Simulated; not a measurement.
Reactions of `CN([SiH2]O)[SiH2]O`.

Program: an electronic-structure code. Geometries: PBE0-D4/def2-TZVP. ΔE: electronic, gas phase. CBS: MP2 limit from def2 TZ/QZ plus the TZ coupled-cluster correction, frozen cores. This one scheme is used for every species. Functionals use def2-TZVPP. Elements past krypton have def2 core potentials. For Ge, Mg, Zr outer-core shells are correlated without core-valence functions, which leaves a few kJ/mol of doubt a bond. Scalar relativity is left out up to krypton. One conformer a species, not always the lowest.

| reaction | B2PLYP (kcal/mol) | ωB97X-V (kcal/mol) | r2SCAN-D4 (kcal/mol) | CCSD(T)/CBS(def2) (kcal/mol) |
| --- | --- | --- | --- | --- |
| `CN([SiH2]O)[SiH2]O` + `C[SiH](F)Cl` → `O[SiH2][SiH](F)Cl` + `CN(C)[SiH2]O` | 39.6 | 38.6 | 39.8 | 40.5 |
| `CN([SiH2]O)[SiH2]O` + `[OH][GeH3]` → `O[SiH2][O][GeH3]` + `CN[SiH2]O` | -15.6 | -14.1 | -13.6 | -14.0 |
| `CN([SiH2]O)[SiH2]O` + CH₃NH₂ → `CN[SiH2]O` + `CN[SiH2]O` | -0.6 | 0.4 | 0.9 | 0.9 |
| `CN([SiH2]O)[SiH2]O` + `O=CO[SiH2][SiH3]` → `O=CO[SiH2][SiH2]O` + `CN([SiH3])[SiH2]O` | 3.0 | 3.4 | 3.8 | 3.5 |
| `CN([SiH2]O)[SiH2]O` + `N[SiH2][AlH2]` → `O[SiH2]N[SiH2][AlH2]` + `CN[SiH2]O` | -2.4 | -1.5 | -1.2 | -1.6 |
| `CN([SiH2]O)[SiH2]O` + `N=C=O` → `O=C=N[SiH2]O` + `CN[SiH2]O` | -10.1 | -8.4 | -7.8 | -8.1 |
| `CN([SiH2]O)[SiH2]O` + `[F][Mg][O][SiH3]` → `CN([SiH2]O)[SiH](O)F` + `[MgH][O][SiH3]` | 1.9 | 1.0 | 1.0 | 2.3 |
| `CN([SiH2]O)[SiH2]O` + `C[N](C)[Zr]([F])([N](C)C)[N](C)C` → `CN([SiH2]O)[SiH2]F` + `C[N](C)[Zr]([OH])([N](C)C)[N](C)C` | 1.8 | 2.7 | 3.5 | 0.9 |
| `CN([SiH2]O)[SiH2]O` + `O[SiH2]C#[C][GeH3]` → `O[SiH2]C#C[SiH2]O` + `C[N]([GeH3])[SiH2]O` | 8.5 | 9.3 | 9.3 | 9.0 |
| `CN([SiH2]O)[SiH2]O` + H–F → `O[SiH2]F` + `CN[SiH2]O` | -23.0 | -21.0 | -20.9 | -19.5 |

Largest T1 diagnostic: 0.018, for `N=C=O`.

Wall times of runs on species here (2 to 30 atoms): PBE0-D4/def2-TZVPP single point (26 runs), 0.15 to 10 s each on 2 to 11 threads, plus one NVIDIA H100 GPU for 8 of the runs; PBE0-D4/def2-TZVP vibrational analysis (17 runs), 1.2 s to 4.1 min each on 2 to 4 threads, plus one NVIDIA H100 GPU for one of the runs. They ran on various AMD EPYC, Arm Neoverse and Intel Xeon processors (where recorded). Some hosts and some GPUs were shared, and the program was a development build.
